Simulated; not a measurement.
The numbers below are computed, except where a source is named.
Ni III, 26 electrons, occupied as [Ar] 3d7 4d1 (not the ground configuration).

Code: a radial shooting solver on a logarithmic mesh with Libxc functionals. Model: non-relativistic Kohn-Sham, TPSS, spin-polarised, spherical densities, point nucleus; open shells are filled with parallel spins first; meta-GGA in the generalised Kohn-Sham scheme.

Energy parts (Ry):
part                       energy
total                 -3012.97745
kinetic                3010.87446
electron-nucleus      -7132.42008
Hartree                1232.89932
exchange-correlation   -124.33115

Orbitals (lengths in bohr, moments of r in powers of bohr; <r^-3> diverges for s and p1/2; r(90%) holds 90 % of the orbital's charge):
| orbital | occ. | eigenvalue (Ry) | <r^-3> | <r^2> | r(90%) | <r> |
|---|---|---|---|---|---|---|
| 1s up | 1 | -600.4645 | - | 0.004025 | 0.0976 | 0.05480 |
| 1s down | 1 | -600.4649 | - | 0.004025 | 0.0976 | 0.05480 |
| 2s up | 1 | -73.41698 | - | 0.07257 | 0.384 | 0.2481 |
| 2s down | 1 | -73.29181 | - | 0.07240 | 0.383 | 0.2478 |
| 2p up | 3 | -64.27648 | 596.6 | 0.05759 | 0.354 | 0.2167 |
| 2p down | 3 | -64.17621 | 597.9 | 0.05743 | 0.354 | 0.2165 |
| 3s up | 1 | -10.46721 | - | 0.6373 | 1.11 | 0.7437 |
| 3s down | 1 | -10.18395 | - | 0.6414 | 1.12 | 0.7460 |
| 3p up | 3 | -7.66224 | 76.79 | 0.7004 | 1.19 | 0.7721 |
| 3p down | 3 | -7.38099 | 75.84 | 0.7081 | 1.19 | 0.7760 |
| 3d up | 5 | -3.00952 | 7.909 | 0.9947 | 1.49 | 0.8865 |
| 3d down | 2 | -2.74229 | 7.672 | 1.056 | 1.54 | 0.9094 |
| 4d up | 1 | -0.76935 | 0.4166 | 17.41 | 5.74 | 3.927 |

The highest occupied level is 4d up at -10.468 eV. Virial ratio -V/T = 2.00070. Spin moment in Bohr magnetons: 4. Summed over all electrons, <r^2> = 30.50 bohr^2, which gives a Langevin (diamagnetic) susceptibility term of -24.2 x 10^-6 cm^3/mol.

The calculation behind this took 0.18 s on one thread (processor not recorded).
